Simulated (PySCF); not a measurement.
# `S=C=[N][Zn-4]([Cl])([Cl])([Cl])([Cl])[Cl]`, [CCl5NSZn]4-, charge -4

Cartesian coordinates in Å; atom numbers follow the order of the lines, from 1:
```xyz
9

Zn    0.001    0.005   -0.818
N     0.013    0.019    1.096
C     0.003   -0.003    2.265
S    -0.004   -0.020    3.834
Cl   -0.020   -0.021   -3.239
Cl    2.491    0.009   -0.837
Cl   -2.490    0.005   -0.796
Cl    0.000    2.498   -0.773
Cl    0.006   -2.492   -0.732
```

Total charge -4.

Computed with GIAO B97-D/def2-SVP (def2-TZVP on Zn) magnetisability, rotational g tensor and spin-rotation constants, non-relativistic, gas phase (PySCF). Geometry: GFN2-xTB.

For an ion the centre-of-mass motion in the field is neglected. The highest occupied orbital is unbound at this level, so the values depend on the basis.

Q: Give the nuclear spin-rotation constants along the inertial axes (H = +C I·J) beside the isotropic shieldings.

A: Rotational constants 0.5814, 0.3516, 0.3513 GHz. A star marks the isotopologue with that one atom substituted, in its own axes.
| atom | isotope | Caa (kHz) | Cbb (kHz) | Ccc (kHz) | mean (kHz) | σ (ppm) |
| --- | --- | --- | --- | --- | --- | --- |
| N2 | 14N | 0.000 | 0.065 | 0.065 | 0.043 | 56.9 |
| Cl5 | 35Cl | 0.013 | 0.061 | 0.061 | 0.045 | 947.4 |
| Cl6 | 35Cl | 0.091 | 0.032 | 0.032 | 0.051 | 967.2 |
| Cl7 | 35Cl | 0.091 | 0.032 | 0.032 | 0.052 | 965.8 |
| Cl8 | 35Cl | 0.091 | 0.032 | 0.032 | 0.051 | 967.2 |
| Cl9 | 35Cl | 0.091 | 0.032 | 0.032 | 0.052 | 965.7 |
| Zn1 | 67Zn* | 0.175 | 0.126 | 0.126 | 0.142 | 1644.9 |
| C3 | 13C* | 0.031 | 0.132 | 0.131 | 0.098 | 95.2 |
| S4 | 33S* | 0.007 | 0.042 | 0.042 | 0.030 | 878.5 |

Where two moments of inertia are equal or nearly so, the constants along those axes are given as their average.
For the geometry as given, no vibrational averaging.

Time and hardware: the PySCF run behind this (9 atoms in its input) took 48 s of wall time on one thread of Arm Neoverse V1, with a peak memory of 1.1 GiB. The host was shared, so the time is rough.
